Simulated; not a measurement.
Es, configuration [Rn] 5f9 6d2 7s2 (not the ground configuration).

Calculated with a radial shooting solver on a logarithmic mesh with Libxc functionals: Dirac Kohn-Sham, PBEsol, spin-unpolarised, spherical densities, finite nucleus; open shells are shared between the two j in proportion to 2j + 1; Fermi nuclear charge, rms radius 5.85 fm (estimated from 0.836 A^(1/3) + 0.57 fm).

Energy parts (Ry):
total: -67922.2060
kinetic: 86794.0039
electron-nucleus: -178640.0891
Hartree: 25006.4877
exchange-correlation: -1082.6085

Orbitals (lengths in bohr, moments of r in powers of bohr; r(max) is where P^2 peaks):
\begin{tabular}{lrrrrr}
orbital & occ. & eigenvalue (Ry) & r(max) & <1/r> & <r^2> \\ \hline
1s1/2 & 2 & -10183.57 & 0.007069 & 140.5 & 0.0002117 \\
2s1/2 & 2 & -1957.690 & 0.04327 & 36.17 & 0.003077 \\
2p1/2 & 2 & -1895.620 & 0.03013 & 36.23 & 0.002078 \\
2p3/2 & 4 & -1487.999 & 0.04002 & 24.82 & 0.003234 \\
3s1/2 & 2 & -506.0738 & 0.1227 & 13.04 & 0.01997 \\
3p1/2 & 2 & -477.0344 & 0.1129 & 12.97 & 0.01777 \\
3p3/2 & 4 & -381.3284 & 0.1324 & 9.938 & 0.02380 \\
3d3/2 & 4 & -335.3895 & 0.1011 & 9.844 & 0.01768 \\
3d5/2 & 6 & -316.8506 & 0.1062 & 9.283 & 0.01927 \\
4s1/2 & 2 & -134.7778 & 0.2720 & 5.597 & 0.09122 \\
4p1/2 & 2 & -121.2608 & 0.2671 & 5.494 & 0.09000 \\
4p3/2 & 4 & -95.39018 & 0.3040 & 4.454 & 0.1159 \\
4d3/2 & 4 & -73.96144 & 0.2906 & 4.282 & 0.1131 \\
4d5/2 & 6 & -69.34150 & 0.3009 & 4.084 & 0.1210 \\
4f5/2 & 6 & -41.10055 & 0.2514 & 3.844 & 0.1100 \\
4f7/2 & 8 & -39.82528 & 0.2558 & 3.769 & 0.1137 \\
5s1/2 & 2 & -31.42321 & 0.5543 & 2.539 & 0.3740 \\
5p1/2 & 2 & -25.85553 & 0.5656 & 2.430 & 0.3987 \\
5p3/2 & 4 & -19.18426 & 0.6392 & 2.033 & 0.5133 \\
5d3/2 & 4 & -10.99947 & 0.6774 & 1.817 & 0.6206 \\
5d5/2 & 6 & -10.00339 & 0.7005 & 1.739 & 0.6672 \\
6s1/2 & 2 & -4.79372 & 1.155 & 1.076 & 1.764 \\
6p1/2 & 2 & -3.09039 & 1.245 & 0.9613 & 2.170 \\
6p3/2 & 4 & -1.97749 & 1.448 & 0.7876 & 3.054 \\
5f5/2 & 3.85714 & -1.04770 & 0.8287 & 1.252 & 1.356 \\
5f7/2 & 5.14286 & -0.90157 & 0.8451 & 1.217 & 1.444 \\
7s1/2 & 2 & -0.38759 & 2.990 & 0.3579 & 14.00 \\
6d3/2 & 0.8 & -0.23300 & 1.979 & 0.4859 & 8.759 \\
6d5/2 & 1.2 & -0.17451 & 2.114 & 0.4454 & 10.55 \\
\end{tabular}

The highest occupied level is 6d5/2 at -2.374 eV. Summed over all electrons, <r^2> = 94.44 bohr^2, which gives a Langevin (diamagnetic) susceptibility term of -74.8 x 10^-6 cm^3/mol.

Timing: the calculation behind this took 0.22 s of wall time on one thread (processor not recorded).
